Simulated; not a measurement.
`S[CH]([GaH2])[SeH]` + `[CH2]1[CH2][GeH2]1` → `[SeH][CH]1[CH2][GeH2]1` + `S[CH2][GaH2]`  (formal exchange of groups at the Se–C bond)

Program: an electronic-structure code. Geometries: PBE0-D4/def2-TZVP. ΔE: electronic, gas phase. CBS: MP2 limit from def2 TZ/QZ plus the TZ coupled-cluster correction, frozen cores. DFT in def2-TZVPP. B3LYP here is the variant with VWN-RPA as its local correlation; programs differ in this. For Ga, Ge, Se outer-core shells are correlated without core-valence functions, which leaves a few kJ/mol of doubt a bond. Scalar relativity is left out up to krypton. One conformer a species, not always the lowest. Close contacts that the SMILES don't draw, and that count in the energies: Ga···S 2.61 Å in `S[CH]([GaH2])[SeH]`; Ga···S 2.62 Å in `S[CH2][GaH2]`.

```csv
level,ΔE (kJ/mol),difference from CCSD(T)/CBS
PBE-D4,4.5,2.8
r2SCAN-D4,2.7,1.0
PBE0-D4,2.3,0.6
B3LYP-D4,3.1,1.4
ωB97X-V,-0.5,-2.2
ωB97M-V,0.4,-1.3
B2PLYP,0.7,-1.0
PBE,3.0,1.3
r2SCAN,2.4,0.7
PBE0,1.0,-0.7
B3LYP,0.5,-1.2
HF/def2-TZVPP,-5.0,-6.7
MP2/def2-TZVPP,0.7,-1.0
SCS-MP2/def2-TZVPP,-0.4,-2.1
CCSD/def2-TZVPP,-0.8,-2.5
CCSD(T)/def2-TZVPP,0.5,-1.2
HF/def2-QZVPP,-5.0,-6.7
MP2/def2-QZVPP,1.4,-0.3
SCS-MP2/def2-QZVPP,0.1,-1.6
HF/CBS(def2),-5.0,-6.7
MP2/CBS(def2),1.9,0.2
CCSD/CBS(def2),0.4,-1.3
CCSD(T)/CBS,1.7,0
```

Largest T1 diagnostic among the species: 0.013.

In def2-TZVPP, CCSD(T) changes the Hartree–Fock value by +5.5 kJ/mol (the triples alone add +1.3 kJ/mol) and MP2 changes it by +5.7 kJ/mol.

CCSD(T)/CBS has its own doubt, a few kJ/mol and more with outer-core shells, so smaller differences from it don't rank the levels.

Wall times of runs on species here (8 to 10 atoms): PBE-D4/def2-TZVPP single point (4 runs), 2.7 to 3 s each; r2SCAN-D4/def2-TZVPP single point (4 runs), 6 to 6.5 s each; MP2/def2-QZVPP single point (4 runs), 20 to 33 s each; CCSD(T)/def2-TZVPP single point (4 runs), 63 s to 4.5 min each. They ran on 2 to 4 threads of Arm Neoverse V1 or Arm Neoverse V2. The hosts were shared with other jobs. The program was a development build.
